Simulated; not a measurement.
## Loss of CH4: C3H6FI → C2H2FI + CH4

Species: C3H6FI `CC(I)CF`, singlet; C2H2FI `F/C=C/I`, singlet; CH4 (methane) `C`, singlet. 

Shapes, held fixed at every level: PBE0-D4/def2-TZVP. Flexible molecules stand in one conformer, not always the lowest. Programs: an electronic-structure code. Electronic energies: no zero-point or thermal term.

Problem. Estimate ΔE of this reaction.

Solution. The highest level, CCSD(T)/def2-TZVPP, gives ΔE = +105.2 kJ/mol; the levels span +92.2 to +114.7. The column of differences is taken from that level and isn't an error. No measured value is set beside it here. For atoms past krypton def2 sets carry core potentials with scalar relativity. Correlated rows may include outer-core shells of I, which these sets cover unevenly. Core time is wall time times threads, on shared x86 and Arm servers, and rough.

| level | kind | ΔE (kJ/mol) | less CCSD(T)/def2-TZVPP | core time (sum over the molecules) |
| --- | --- | --- | --- | --- |
| PBE-D4/def2-TZVPP | GGA | +99.9 | -5.3 | 12 s |
| B3LYP-D4/def2-TZVPP | global hybrid | +94.1 | -11.1 | 25 s |
| PBE0-D4/def2-TZVPP | global hybrid | +114.1 | +8.9 | 16 s |
| wB97X-V/def2-TZVPP | range-separated hybrid | +113.7 | +8.5 | 44 s |
| B2PLYP/def2-TZVPP | double hybrid | +92.2 | -13.0 | 31 s |
| MP2/def2-TZVPP | perturbation theory | +114.7 | +9.5 | – |
| CCSD/def2-TZVPP | coupled cluster or CI | +105.6 | +0.4 | – |
| CCSD(T)/def2-TZVPP | coupled cluster or CI | +105.2 | 0.0 | 8.9 min |

Cost: 20 timed runs behind this (inputs of 5 to 11 atoms) took 0.25 s to 5.7 min of wall time each (median 2.9 s), on 2 to 4 threads of Arm Neoverse V2 (where recorded). Among them: PBE-D4/def2-TZVPP single point (3 runs), 0.3 to 2.7 s each; CCSD(T)/def2-TZVPP single point (3 runs), 0.55 s to 5.7 min each. This isn't a like-for-like benchmark. Some hosts were shared with other jobs. The program was a development build.
